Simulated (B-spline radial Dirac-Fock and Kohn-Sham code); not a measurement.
**Th⁷⁺: input and output of one calculation**

ΔSCF core binding energies without Breit or QED terms, calculated with an atomic code on a B-spline grid. Keys: rel is the Hamiltonian (dirac, or spin-free x2c and nr, where L3 and M5 stand for the whole 2p and 3d shells), method is hf or an exchange,correlation pair (spin-unpolarised, also for the hole states), nuc the nuclear model, radius_factor scales its radius, rmax is the box in bohr, h the logarithmic mesh step, order the B-spline order, points the quadrature points per cell, c_factor scales the speed of light, and damp, ndamp, maxit and tol steer the iteration. The run stops when the commutator error falls below 10·tol·max(1, Z/10), or the numerical noise floor, and the energy has settled to about 1e-8 Ha; the virial ratio is −V/T.

Input (task.json):

```json
{"items": [{"Z": 90, "q": 7, "cfg": [[1, 0, 2], [2, 0, 2], [2, 1, 6], [3, 0, 2], [3, 1, 6], [3, 2, 10], [4, 0, 2], [4, 1, 6], [4, 2, 10], [4, 3, 14], [5, 0, 2], [5, 1, 6], [5, 2, 10], [6, 0, 2], [6, 1, 3]], "A": 232, "rrms": 5.7848, "do": "settings", "holes": ["K", "L3", "M5"],
  "settings": [{"rel": "dirac", "method": "hf", "nuc": "fermi", "radius_factor": 1.0, "rmax": 45.0, "h": 0.3, "order": 8, "points": 10, "c_factor": 0.9, "maxit": 60, "damp": 0.5, "ndamp": 3, "tol": 1e-08}]}]}
```

Command: `python xray2_run.py task.json out`

Ground-state iterations:

```
iter   energy (Ha)        error
   1   -27191.85743444  4.65e+00
   2   -27203.10026569  3.37e-01
   3   -27203.84306539  1.17e-01
   4   -27203.93051811  4.60e-02
   5   -27203.94596887  1.06e-02
   6   -27203.94672907  2.06e-03
   7   -27203.94676367  4.53e-04
   8   -27203.94676525  5.17e-05
   9   -27203.94676526  1.12e-06
  10   -27203.94676526  1.12e-07
```

The ground state converged in 10 iterations, with total energy -27203.94677 Ha, virial ratio 1.77317 and highest orbital energy -95.22 eV. ΔSCF binding energies: K (1s) 114998.8 eV, L3 (2p3/2) 16465.0 eV, M5 (3d5/2) 3402.8 eV.
